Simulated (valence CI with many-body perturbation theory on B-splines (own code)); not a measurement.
# Valence orbitals of U10+

Level of theory: configuration interaction combined with many-body perturbation theory (CI+MBPT): four valence electrons over a frozen Dirac-Fock core [Xe] 4f14 5d10, radial functions for each j: 7 s, 7 p, 7 d, 7 f, 4 g, 2 h, with the one-electron correlation potential Σ1 (screened to all orders), the two-electron term Σ2, the three-electron term Σ3, Breit, model QED; selected single and double excitations, second order for the rest, scaled by the run's own slope (own B-spline code, finite nucleus).

No measured levels were compared; by estimate levels hold to about 250 cm⁻¹ or 0.2 % of their energy and the worst to 1 %, as in measured heavy ions of charge 2 to 7; those with d or f electrons hold less well. Among the levels kept, up to 380 cm⁻¹ of a level comes from second order outside the variational space, and about a tenth of that is noise between levels of different J, which matters for small intervals. Excitations out of the core, of the other parity, are not computed and may begin above about 70.7 eV (a cautious bound); beyond it only levels of the ground parity were kept, without lifetimes.

These are the spectroscopic orbitals of the CI (the correlating ones are not listed), shaped by the core and the other valence electrons. h is the expectation value of the core's Dirac-Fock operator, without the valence repulsion; Σ1 is computed up to l = 3 at one energy for each symmetry, that of its lowest orbital but kept below the first core excitation, so for empty shells it is not the orbital's own correlation shift; Breit and QED include the response of the core, and the two lowest orbitals of each symmetry also the frequency dependence of Breit exchange, which makes a step in that column.

| Orbital | h (hartree) | Σ1 (cm⁻¹) | Breit (cm⁻¹) | QED (cm⁻¹) | ⟨r⟩ (bohr) |
| --- | --- | --- | --- | --- | --- |
| 6s1/2 | -8.3432 | -20395 | 1238 | 1336 | 1.361 |
| 7s1/2 | -4.8615 | -5724 | 520 | 533 | 2.367 |
| 8s1/2 | -3.2008 | -2458 | 251 | 259 | 3.667 |
| 6p1/2 | -7.4949 | -18958 | 1954 | 113 | 1.451 |
| 7p1/2 | -4.457 | -5253 | 769 | 42.0 | 2.546 |
| 8p1/2 | -2.9819 | -2401 | 394 | 21.7 | 3.893 |
| 6p3/2 | -6.9334 | -16091 | 815 | 166 | 1.580 |
| 7p3/2 | -4.2045 | -4775 | 341 | 67.5 | 2.709 |
| 8p3/2 | -2.8441 | -2240 | 213 | 35.9 | 4.090 |
| 6d3/2 | -5.6797 | -9907 | 414 | -58.7 | 1.841 |
| 7d3/2 | -3.5856 | -3594 | 196 | -26.7 | 3.089 |
| 8d3/2 | -2.4912 | -1845 | 111 | -15.0 | 4.587 |
| 6d5/2 | -5.5854 | -9239 | 194 | -23.4 | 1.879 |
| 7d5/2 | -3.5394 | -3434 | 94.9 | -10.5 | 3.134 |
| 8d5/2 | -2.4646 | -1779 | 57.3 | -5.9 | 4.640 |
| 5f5/2 | -7.0544 | -18201 | -330 | -164 | 1.153 |
| 6f5/2 | -4.1525 | -5006 | -54.2 | -51.5 | 2.407 |
| 5f7/2 | -7.0121 | -17327 | -600 | -127 | 1.166 |
| 6f7/2 | -4.1321 | -4903 | -147 | -38.9 | 2.422 |
| 5g7/2 | -4.0201 |  | -80.7 | -6.2 | 2.149 |
| 5g9/2 | -4.0232 |  | -90.0 | -5.5 | 2.146 |

Among the shells of the start configuration 6s2 6p2, Σ1 is largest in size for 6s1/2, where it is 1.1 % of h.

Lowest root of each symmetry, sizes in configuration state functions:

```
J  Parity  Roots  Reference  Variational  Second order  Change by selected CI (cm⁻¹)  Change by second order (cm⁻¹)
0    even      7         62        15242        186502                         -4835                             -4
1    even      6        142        27399        450952                         -4372                            -10
2    even     12        212        31995        825800                         -4713                            -25
3    even      7        211        32000        771773                         -5837                            -28
4    even      7        194        31999        856707                         -6379                            -35
5    even      3        137        30217        501256                         -5887                            -19
6    even      3         91        27319        446979                         -7622                            -22
0     odd     12         23        22208        200982                         -8267                             -5
1     odd     29         64        31996        628986                         -8838                            -47
2     odd     40         82        31999        869313                         -5586                           -109
3     odd     40         77        31999       1048251                         -6482                           -144
4     odd     35         63        31994       1000950                         -6633                           -145
5     odd     25         45        32000        874565                         -4827                            -97
6     odd     15         26        31998        687361                         -6686                            -66
7     odd      6         13        32000        438364                         -7651                            -19
8     odd      2          6        15787        267723                         -5172                            -13
```

The run behind this needed 9.4 min of wall time on one thread of Intel Xeon at 2.3 GHz. The host was shared with other jobs, which can slow a run.
